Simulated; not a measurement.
# Nudged elastic band run: H2C19

The input (input.yaml):

```yaml
crystal:
  lattice:
    - [7.398, 0.0, 0.0]
    - [-3.699, 6.406856, 0.0]
    - [0.0, 0.0, 12.0]
  atoms:
    - { symbol: C, position: [-0.01744157, -0.00798002, 0.08036595] }
    - { symbol: C, position: [0.20603301, 0.10375824, 0.08031646] }
    - { symbol: C, position: [-0.01742864, 0.32605146, 0.08040016] }
    - { symbol: C, position: [0.20605377, 0.43779232, 0.08038498] }
    - { symbol: C, position: [-0.02691623, 0.6542799, 0.11279519] }
    - { symbol: C, position: [0.21562724, 0.77554679, 0.11281473] }
    - { symbol: C, position: [0.32063277, -0.00216863, 0.08382838] }
    - { symbol: C, position: [0.53770662, 0.10324096, 0.07346752] }
    - { symbol: C, position: [0.31801784, 0.32675243, 0.0761514] }
    - { symbol: C, position: [0.53827312, 0.4368608, 0.07502595] }
    - { symbol: C, position: [0.32062064, 0.65828766, 0.08386345] }
    - { symbol: C, position: [0.53767481, 0.76993227, 0.073505] }
    - { symbol: C, position: [0.65037489, -0.0070687, 0.07501625] }
    - { symbol: C, position: [0.87057719, 0.10303644, 0.07615391] }
    - { symbol: C, position: [0.65095439, 0.32659325, 0.0734922] }
    - { symbol: C, position: [0.86803925, 0.43201656, 0.08388672] }
    - { symbol: C, position: [0.65093796, 0.65982411, 0.07347217] }
    - { symbol: C, position: [0.86803427, 0.77152073, 0.08385748] }
    - { symbol: C, position: [0.09449418, 0.7149589, 0.22132113] }
    - { symbol: H, position: [0.09448869, 0.5895463, 0.26872936] }
    - { symbol: H, position: [0.09444259, 0.84043672, 0.26865104] }
basis:
  ecutwfc: 420.0
kpoints:
  mp_grid: { grid: [2, 2, 1] }
hamiltonian:
  xc: pbe
scf:
  occupations: { method: fermi_dirac, width: 0.02 }
  lower_state_search: "off"
neb:
  images: 7
  f_tol: 0.03
  initial_path: idpp
  max_iterations: 12
  spring: 1.0
  final_atoms:
    - { symbol: C, position: [-0.01629178, -0.0070687, 0.07501625] }
    - { symbol: C, position: [0.20391052, 0.10303644, 0.07615391] }
    - { symbol: C, position: [-0.01571228, 0.32659325, 0.0734922] }
    - { symbol: C, position: [0.20137258, 0.43201656, 0.08388672] }
    - { symbol: C, position: [-0.01572871, 0.65982411, 0.07347217] }
    - { symbol: C, position: [0.2013676, 0.77152073, 0.08385748] }
    - { symbol: C, position: [0.31589176, -0.00798002, 0.08036595] }
    - { symbol: C, position: [0.53936634, 0.10375824, 0.08031646] }
    - { symbol: C, position: [0.31590469, 0.32605146, 0.08040016] }
    - { symbol: C, position: [0.5393871, 0.43779232, 0.08038498] }
    - { symbol: C, position: [0.3064171, 0.6542799, 0.11279519] }
    - { symbol: C, position: [0.54896057, 0.77554679, 0.11281473] }
    - { symbol: C, position: [0.6539661, -0.00216863, 0.08382838] }
    - { symbol: C, position: [0.87103995, 0.10324096, 0.07346752] }
    - { symbol: C, position: [0.65135117, 0.32675243, 0.0761514] }
    - { symbol: C, position: [0.87160645, 0.4368608, 0.07502595] }
    - { symbol: C, position: [0.65395397, 0.65828766, 0.08386345] }
    - { symbol: C, position: [0.87100814, 0.76993227, 0.073505] }
    - { symbol: C, position: [0.42782751, 0.7149589, 0.22132113] }
    - { symbol: H, position: [0.42782202, 0.5895463, 0.26872936] }
    - { symbol: H, position: [0.42777592, 0.84043672, 0.26865104] }
  order_check: false
```

Command:

```bash
$ dft run input.yaml --threads 1 --pin off --max-ram 3072MiB --backend cpu --events-out ev --progress --plain --runs-dir out
```

Output, in part (warnings, iteration lines):

```
NEB end point (image 0): max|allowed force component| = 2.988e-2 eV/Å (the criterion of neb.relax_end_points is 1.000e-2)
NEB end point (image 8): max|allowed force component| = 2.987e-2 eV/Å (the criterion of neb.relax_end_points is 1.000e-2)
NEB iter   1: max|band force component| = 4.261e0 eV/Å  barrier→ = 3.8085 eV  barrier← = 3.8085 eV  Δτ_max = 0.2000 Å  (94 SCF iters)
NEB iter   2: max|band force component| = 3.299e0 eV/Å  barrier→ = 2.5977 eV  barrier← = 2.5977 eV  Δτ_max = 0.2000 Å  (76 SCF iters)
NEB iter   3: max|band force component| = 3.946e0 eV/Å  barrier→ = 1.8341 eV  barrier← = 1.8341 eV  Δτ_max = 0.1042 Å  (75 SCF iters)
NEB iter   4: max|band force component| = 2.182e0 eV/Å  barrier→ = 1.8161 eV  barrier← = 1.8161 eV  Δτ_max = 0.1030 Å  (71 SCF iters)
NEB iter   5: max|band force component| = 2.498e0 eV/Å  barrier→ = 1.4630 eV  barrier← = 1.4630 eV  Δτ_max = 0.0499 Å  (67 SCF iters)
NEB iter   6: max|band force component| = 1.033e0 eV/Å  barrier→ = 1.3970 eV  barrier← = 1.3970 eV  Δτ_max = 0.1002 Å  (58 SCF iters)
NEB iter   7: max|band force component| = 8.497e-1 eV/Å  barrier→ = 1.3034 eV  barrier← = 1.3034 eV  Δτ_max = 0.1988 Å  (54 SCF iters)
NEB iter   8: max|band force component| = 5.768e-1 eV/Å  barrier→ = 1.3329 eV  barrier← = 1.3329 eV  Δτ_max = 0.1987 Å  (56 SCF iters)
NEB iter   9: max|band force component| = 5.930e-1 eV/Å  barrier→ = 1.4129 eV  barrier← = 1.4129 eV  Δτ_max = 0.0273 Å  (60 SCF iters)
NEB iter  10: max|band force component| = 1.355e0 eV/Å  barrier→ = 1.3989 eV  barrier← = 1.3989 eV  CI = image 2  Δτ_max = 0.1003 Å  (49 SCF iters)
NEB iter  11: max|band force component| = 1.644e0 eV/Å  barrier→ = 1.3802 eV  barrier← = 1.3802 eV  CI = image 6  Δτ_max = 0.1966 Å  (55 SCF iters)
NEB iter  12: max|band force component| = 1.525e0 eV/Å  barrier→ = 1.3948 eV  barrier← = 1.3948 eV  CI = image 2  Δτ_max = 0.1988 Å  (57 SCF iters)
Error: NEB band did not converge after 12 iterations: max|band force component| = 1.52e0 eV/Å (threshold 3.0e-2); raise `neb.max_iterations` in a new run, which can start from the last band evaluated (`neb.initial_path`, with `crystal.atoms` and `neb.final_atoms` set to its first and last images), …
```

It did not converge within its limit. The band didn't meet its force threshold, so its energies are provisional: the largest band force was still 1.52 eV/Å, and over the last iterations the top moved between 1.38 and 1.40 eV. Inner images lie below an end point, which means an intermediate or an end that isn't the lowest structure nearby. Limits of this set-up: coarse k mesh, slab without dipole correction.

Final band (atoms are numbered from 1 in the order of the input):

| image | path coordinate (Å) | energy (eV) | C5–C19 (Å) | C6–C19 (Å) | C11–C19 (Å) |
| --- | --- | --- | --- | --- | --- |
| 0 | 0.00 | 0.00 | 1.52 | 1.52 | 2.53 |
| 1 | 0.78 | 0.29 | 1.53 | 1.52 | 2.44 |
| 2 | 1.55 | 1.39 | 1.70 | 1.51 | 2.30 |
| 3 | 2.33 | 0.71 | 2.31 | 1.49 | 1.67 |
| 4 | 3.11 | -0.02 | 2.53 | 1.52 | 1.52 |
| 5 | 3.88 | 0.69 | 2.72 | 1.68 | 1.49 |
| 6 | 4.66 | 1.28 | 3.19 | 2.30 | 1.49 |
| 7 | 5.33 | 0.22 | 3.41 | 2.45 | 1.52 |
| 8 | 6.01 | 0.00 | 3.57 | 2.53 | 1.52 |

The run took 11 min on 1 CPU thread of a shared host.
